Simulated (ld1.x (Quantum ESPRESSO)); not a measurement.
# Pseudopotential generation for Br: PAW, LDA (PZ), fully relativistic.

Br, PAW, made with ld1.x (Quantum ESPRESSO) 7.5 (LDA (PZ), fully relativistic). Core [Ar] 3d10, reference 4s2 4p4.5 (charge +0.5). Waves: 4s (bound): rcut 1.05, rcutus 1.20 bohr; 4s channel at 0.05 Ry: rcut 1.05, rcutus 1.20 bohr; 4p (bound): rcut 1.25, rcutus 1.55 bohr; 4p channel at 1.6 Ry: rcut 1.25, rcutus 1.55 bohr. Local part: all-electron potential smoothed inside 1.10 bohr (lloc = -1). Core correction: a·sin(br)/r model core, default radius (ld1.x builds one for every PAW set, though the input has nlcc=.false.). Augmentation charge: PSQ, radius 0.80 bohr.

Open shells are filled in proportion to 2j + 1 (rel_dist='average').

All-electron outer shells of the reference configuration (LDA (PZ), scalar-relativistic, ld1.x):

```json
{"shell": "4s", "level (eV)": "-25.28", "outermost node (bohr)": "0.67", "outermost maximum (bohr)": "1.41"}
{"shell": "4p", "level (eV)": "-12.66", "outermost node (bohr)": "0.70", "outermost maximum (bohr)": "1.64"}
```

Problem. Does this generation succeed?

Solution. No. ld1.x (Quantum ESPRESSO) 7.5 stopped with "new_paw_hamiltonian: negative rho": the spherical valence density built from the smooth waves and the augmentation charge turned negative at some radius.

Time and hardware: the run behind this lasted 0.13 s of wall time on one thread (processor not recorded).
